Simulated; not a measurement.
Reactions of C2H9AlSi, SMILES `CC[SiH2][AlH2]`.

Gas-phase electronic energies from the program, PBE0-D4/def2-TZVP geometries. CCSD(T)/CBS is the MP2 limit (def2-TZVPP, def2-QZVPP) plus CCSD(T) − MP2 in def2-TZVPP, frozen cores. This one scheme is used for every species. Double bonds are as drawn, so ΔE can hold a change between cis and trans. For Ge outer-core shells are correlated without core-valence functions, which leaves a few kJ/mol of doubt a bond. Scalar relativity is left out up to krypton. Each species was taken in one conformer, which may not be the lowest. Close contacts that the SMILES don't draw, and that count in the energies: Al···S 2.52 Å in `C[SiH](S)[SiH2][AlH2]`.

Task: Order these by ΔE at CCSD(T)/CBS, lowest first. (Estimate.)
A. `CC[SiH2][AlH2]` + `CC1=C(O)C1` → `CC[SiH2]O` + `CC1=[C]([AlH2])C1`
B. `CC[SiH2][AlH2]` + `C[SiH](O)S` → `C[SiH](S)[SiH2][AlH2]` + ethanol
C. `CC[SiH2][AlH2]` + `CB/C=C/O` → `O/C=[CH]\[AlH2]` + `CB[SiH2]CC`
D. `CC[SiH2][AlH2]` + `CC[O][GeH3]` → `[AlH2][SiH2][GeH3]` + diethyl ether
E. `CC[SiH2][AlH2]` + `N#C[SiH2]Cl` → `[AlH2][SiH2]Cl` + `CC[SiH2]C#N`
F. `CC[SiH2][AlH2]` + `OPO` → `CC[SiH2]PO` + `[OH][AlH2]`
G. `CC[SiH2][AlH2]` → `[AlH3]` + `CC[SiH]`
H. `CC[SiH2][AlH2]` → `C[SiH](C)[AlH2]`

Result: A (-212.6 kJ/mol), F (-117.7 kJ/mol), H (-45.4 kJ/mol), E (-15.6 kJ/mol), C (+35.5 kJ/mol), D (+51.7 kJ/mol), B (+121.7 kJ/mol), G (+236.5 kJ/mol).

Largest T1 diagnostic: 0.013, for `O/C=[CH]\[AlH2]`.

Wall-clock times of runs on species here (4 to 16 atoms): PBE0-D4/def2-TZVPP single point (22 runs), 0.35 to 5.5 s each; CCSD(T)/def2-TZVPP single point (22 runs), 0.85 s to 14 min each. They ran on 2 to 4 threads of various AMD EPYC, Arm Neoverse and Intel Xeon processors (where recorded). Some hosts were shared, and the program was a development build.
